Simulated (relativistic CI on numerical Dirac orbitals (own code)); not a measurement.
# Calculated levels, Rn XXXVII

Calculated at this level of theory: Dirac-Coulomb-Breit CI, orbitals from a KLI potential per configuration, model QED (radiative potential, 1s self-energy scaled to tabulated hydrogen-like ionisation energies), unscaled Slater integrals (own radial code, finite nucleus).

Configurations in the expansion (outside the closed core [Ar] 3d10): 4s²4p⁶4d¹⁰4f⁴, 4s²4p⁶4d⁹4f⁵, 4s²4p⁶4d¹⁰4f³5s, 4s²4p⁵4d¹⁰4f⁵, 4s²4p⁶4d¹⁰4f³5p, 4s²4p⁶4d¹⁰4f²5s², 4s²4p⁶4d¹⁰4f²5s5p, 4s²4p⁶4d¹⁰4f³5d, 4s4p⁶4d¹⁰4f⁵, 4s²4p⁶4d¹⁰4f²5p², 4s²4p⁶4d⁹4f⁴5s, 4s²4p⁶4d¹⁰4f²5s5d, 4s²4p⁶4d⁹4f³5s², 4s²4p⁶4d¹⁰4f³5f, 4s²4p⁶4d¹⁰4f²5p5d, 4s²4p⁶4d¹⁰4f³5g, 4s²4p⁶4d¹⁰4f³6s, 4s²4p⁶4d¹⁰4f²5d², 4s²4p⁶4d¹⁰4f³6d, 4p⁶4d¹⁰4f⁴5s². Levels of other configurations are missing.

The lowest level is 4s²4p⁶4d¹⁰4f⁴ ⁵I4, with 60 % of that term; Hund's rules for 4s²4p⁶4d¹⁰4f⁴ give ⁵I with J = 4, in agreement.

```
No.  Configuration  Term   J  E (cm⁻¹)   %  Next component (%)  Lifetime (s)
  1  4s²4p⁶4d¹⁰4f⁴    ⁵I   4       0.0  60               30 ³H              
  2  4s²4p⁶4d¹⁰4f⁴    ³F   2   45955.2  31               19 ³D      1.90e+01
  3  4s²4p⁶4d¹⁰4f⁴    ⁵I   5   50272.4  81               16 ³H      1.73e-04
  4  4s²4p⁶4d¹⁰4f⁴    ⁵I   6   78775.3  60               27 ³K      9.96e-04
  5  4s²4p⁶4d¹⁰4f⁴    ³G   4   81851.3  25               24 ⁵I      1.48e-04
  6  4s²4p⁶4d¹⁰4f⁴    ⁵F   1   86314.7  68               28 ³D      5.48e-04
  7  4s²4p⁶4d¹⁰4f⁴    ³K   7   91459.1  37               28 ⁵I      1.77e-02
  8  4s²4p⁶4d¹⁰4f⁴    ⁵F   3   97771.0  39               36 ³G      4.08e-04
  9  4s²4p⁶4d¹⁰4f⁴    ³K   8   99604.1  29               22 ³M      1.32e-01
 10  4s²4p⁶4d¹⁰4f⁴    ⁵G   2  101032.6  46               16 ⁵F      4.27e-04
 11  4s²4p⁶4d¹⁰4f⁴    ⁵G   3  105720.2  47               21 ³F      1.58e-04
 12  4s²4p⁶4d¹⁰4f⁴    ⁵S   2  109383.8  34               29 ³P      8.02e-04
 13  4s²4p⁶4d¹⁰4f⁴    ³G   5  124454.7  29               16 ³I      3.88e-04
 14  4s²4p⁶4d¹⁰4f⁴    ³P   0  126409.3  50               44 ⁵D      1.67e-01
 15  4s²4p⁶4d¹⁰4f⁴    ³K   6  130877.2  55               34 ⁵I      7.47e-05
 16  4s²4p⁶4d¹⁰4f⁴    ⁵F   4  140982.6  50               14 ³F      2.58e-04
 17  4s²4p⁶4d¹⁰4f⁴    ⁵I   7  142396.9  50               44 ³L      1.30e-04
 18  4s²4p⁶4d¹⁰4f⁴    ⁵I   8  152216.9  41               40 ³M      1.77e-04
 19  4s²4p⁶4d¹⁰4f⁴    ⁵G   4  162158.6  49               26 ³H      6.38e-05
 20  4s²4p⁶4d¹⁰4f⁴    ⁵F   2  166105.1  42               26 ¹D      8.51e-05
 21  4s²4p⁶4d¹⁰4f⁴    ³G   3  168171.5  47               24 ⁵G      8.89e-05
 22  4s²4p⁶4d¹⁰4f⁴    ⁵D   1  168305.2  75               24 ³P      2.87e-04
 23  4s²4p⁶4d¹⁰4f⁴    ³F   4  169877.5  29               20 ³H      2.46e-04
 24  4s²4p⁶4d¹⁰4f⁴    ⁵G   5  170316.0  27               19 ³H      1.08e-04
 25  4s²4p⁶4d¹⁰4f⁴    ⁵F   5  172911.8  44               29 ³I      2.21e-04
 26  4s²4p⁶4d¹⁰4f⁴    ³F   2  173147.3  30               26 ⁵S      1.14e-04
 27  4s²4p⁶4d¹⁰4f⁴    ³P   1  175897.3  64               19 ⁵F      1.18e-04
 28  4s²4p⁶4d¹⁰4f⁴    ⁵G   6  180183.4  36               35 ³H      5.19e-04
 29  4s²4p⁶4d¹⁰4f⁴    ⁵D   3  181760.1  28               28 ³D      2.88e-04
 30  4s²4p⁶4d¹⁰4f⁴    ³M   9  182477.3  68               32 ³L      1.81e-04
 31  4s²4p⁶4d¹⁰4f⁴    ³L   8  182659.7  65               31 ¹L      3.01e-04
 32  4s²4p⁶4d¹⁰4f⁴    ³P   0  188947.5  92                8 ⁵D      3.70e-04
 33  4s²4p⁶4d¹⁰4f⁴    ³H   5  189127.8  48               30 ⁵G      1.65e-04
 34  4s²4p⁶4d¹⁰4f⁴    ³F   4  189473.5  49               17 ¹G      1.45e-04
 35  4s²4p⁶4d¹⁰4f⁴    ³F   2  193735.4  33               22 ⁵G      6.82e-05
 36  4s²4p⁶4d¹⁰4f⁴    ³I   6  194715.5  59               31 ³H      2.35e-04
 37  4s²4p⁶4d¹⁰4f⁴    ⁵D   2  198586.4  47               17 ³F      1.98e-04
 38  4s²4p⁶4d¹⁰4f⁴    ³I   7  203723.6  53               28 ¹K      1.86e-04
 39  4s²4p⁶4d¹⁰4f⁴    ³H   6  212094.6  50               28 ¹I      1.63e-04
 40  4s²4p⁶4d¹⁰4f⁴    ³K   7  212935.3  62               19 ⁵I      5.15e-05
 41  4s²4p⁶4d¹⁰4f⁴    ³F   3  213811.2  32               27 ³D      2.93e-04
 42  4s²4p⁶4d¹⁰4f⁴    ³M  10  214589.1  66               34 ¹N      2.77e-03
 43  4s²4p⁶4d¹⁰4f⁴    ⁵I   8  221163.5  35               29 ³M      6.89e-05
 44  4s²4p⁶4d¹⁰4f⁴    ³H   4  221315.5  27               26 ³G      1.03e-04
 45  4s²4p⁶4d¹⁰4f⁴    ³K   6  225562.9  44               36 ⁵G      1.89e-04
 46  4s²4p⁶4d¹⁰4f⁴    ³H   4  228773.8  52               15 ³G      1.34e-04
 47  4s²4p⁶4d¹⁰4f⁴    ³G   4  232668.0  44               13 ¹G      8.43e-05
 48  4s²4p⁶4d¹⁰4f⁴    ³H   5  233310.3  59               21 ³G      2.18e-04
 49  4s²4p⁶4d¹⁰4f⁴    ³F   3  233467.7  49               28 ³G      1.40e-04
 50  4s²4p⁶4d¹⁰4f⁴    ³I   5  237602.8  37               25 ¹H      1.17e-04
 51  4s²4p⁶4d¹⁰4f⁴    ³F   2  245851.1  43               17 ³P      7.64e-05
 52  4s²4p⁶4d¹⁰4f⁴    ³G   3  249000.2  38               28 ⁵D      1.16e-04
 53  4s²4p⁶4d¹⁰4f⁴    ³L   9  251526.2  68               32 ³M      1.22e-04
 54  4s²4p⁶4d¹⁰4f⁴    ³D   1  251921.3  55               33 ³P      5.29e-05
 55  4s²4p⁶4d¹⁰4f⁴    ³F   3  255242.5  50               32 ³D      7.37e-05
 56  4s²4p⁶4d¹⁰4f⁴    ¹L   8  255321.0  51               48 ³K      4.74e-04
 57  4s²4p⁶4d¹⁰4f⁴    ⁵D   0  256946.4  46               34 ³P      4.56e-05
 58  4s²4p⁶4d¹⁰4f⁴    ³F   2  258396.1  43               24 ³P      9.39e-05
 59  4s²4p⁶4d¹⁰4f⁴    ³H   6  258476.5  50               23 ³I      1.12e-04
 60  4s²4p⁶4d¹⁰4f⁴    ³G   4  259294.3  56               18 ³H      7.37e-05
 61  4s²4p⁶4d¹⁰4f⁴    ³K   7  260645.7  68               30 ³I      2.74e-04
 62  4s²4p⁶4d¹⁰4f⁴    ³H   5  265740.8  40               28 ³I      5.85e-05
 63  4s²4p⁶4d¹⁰4f⁴    ³G   5  268121.9  43               17 ³H      1.08e-04
 64  4s²4p⁶4d¹⁰4f⁴    ¹G   4  268972.5  38               24 ³F      9.39e-05
 65  4s²4p⁶4d¹⁰4f⁴    ³H   6  275724.5  36               30 ¹I      1.65e-04
 66  4s²4p⁶4d¹⁰4f⁴    ¹K   7  278076.5  52               42 ³I      9.83e-05
 67  4s²4p⁶4d¹⁰4f⁴    ³F   3  279557.2  52               24 ³D      1.01e-04
 68  4s²4p⁶4d¹⁰4f⁴    ¹D   2  283456.7  42               19 ³F      8.79e-05
 69  4s²4p⁶4d¹⁰4f⁴    ¹N  10  287058.3  66               34 ³M      1.12e-04
 70  4s²4p⁶4d¹⁰4f⁴    ³F   4  289755.7  37               16 ³H      7.64e-05
```

Energies count from the lowest computed level; lifetimes are radiative, by E1, M1, E2, M2 decay to levels of this space only.

The mean weight of the leading LS term, summed over parents, in these 70 levels is 48 %, and that of the leading jj configuration (from the same eigenvectors) 75 %, so jj coupling describes them better and the LS labels are nominal.

At this charge energies of transitions that change n are usually good to better than 1 %, and those within a shell (Δn = 0) to a few per cent. Terms inside the open d or f shell come out 10 to 20 % too wide with unscaled integrals.

LS names give the leading component of a level, which can be under half, so a name can repeat, a term be missing and a line seem to break the LS rules.

The run behind this took 20 s of wall time on one thread (processor not recorded).
